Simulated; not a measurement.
Q: Species: Rg I. Configuration: [Rn] 5f14 6d10 7s1 (a chosen configuration; the ground configuration is not known). Method: Dirac Kohn-Sham, LDA (Slater exchange, Perdew-Wang correlation), spin-unpolarised, spherical densities, finite nucleus; Fermi nuclear charge, rms radius 6.05 fm (estimated from 0.836 A^(1/3) + 0.57 fm); computed with a radial shooting solver on a logarithmic mesh with Libxc functionals. Some entries of the table are withheld. Estimate them.

orbital,occ.,eigenvalue (Ry),<r^2> (bohr^2),r(max) (bohr)
1s1/2,2,-13713.37,0.0001458,0.005418
2s1/2,2,-2773.076,0.002073,0.03528
2p1/2,2,-2703.251,0.001337,0.02312
2p3/2,4,-1947.130,0.002485,0.03496
3s1/2,2,-740.3331,0.01368,0.1015
3p1/2,2,-705.6143,0.01194,(1)
3p3/2,4,-523.2804,0.01791,(2)
3d3/2,4,(3),0.01311,0.08711
3d5/2,6,(4),0.01463,0.09276
4s1/2,2,-209.6730,0.06162,(5)
4p1/2,2,-192.6324,0.05973,0.2188
4p3/2,4,-140.8941,0.08395,0.2610
4d3/2,4,-114.1260,0.07978,0.2470
4d5/2,6,-105.6820,0.08670,0.2579
4f5/2,6,-70.49844,0.07450,0.2109
4f7/2,8,-68.02395,0.07754,0.2155
5s1/2,2,-53.44234,0.2390,0.4481
5p1/2,2,-45.84066,0.2480,0.4521
5p3/2,4,-31.08740,0.3462,0.5320
5d3/2,4,-19.96229,0.3930,(6)
5d5/2,6,-17.86349,0.4284,(7)
6s1/2,2,(8),1.015,0.8942
6p1/2,2,-6.51336,(9),0.9403
5f5/2,6,-4.82781,0.6106,0.6214
5f7/2,8,-4.39875,0.6417,0.6343
6p3/2,4,-3.56020,(10),1.139
7s1/2,1,-0.63708,7.529,2.161
6d3/2,4,-0.61981,3.645,1.395
6d5/2,6,-0.41778,4.503,1.492

A: 
(1) 3p1/2 r(max) (bohr): 0.09226
(2) 3p3/2 r(max) (bohr): 0.1152
(3) 3d3/2 eigenvalue (Ry): -468.0077
(4) 3d5/2 eigenvalue (Ry): -436.4498
(5) 4s1/2 r(max) (bohr): 0.2247
(6) 5d3/2 r(max) (bohr): 0.5507
(7) 5d5/2 r(max) (bohr): 0.5736
(8) 6s1/2 eigenvalue (Ry): -9.20293
(9) 6p1/2 <r^2> (bohr^2): 1.169
(10) 6p3/2 <r^2> (bohr^2): 1.799

Run time: the calculation behind this took 0.28 s of wall time on one thread (processor not recorded).
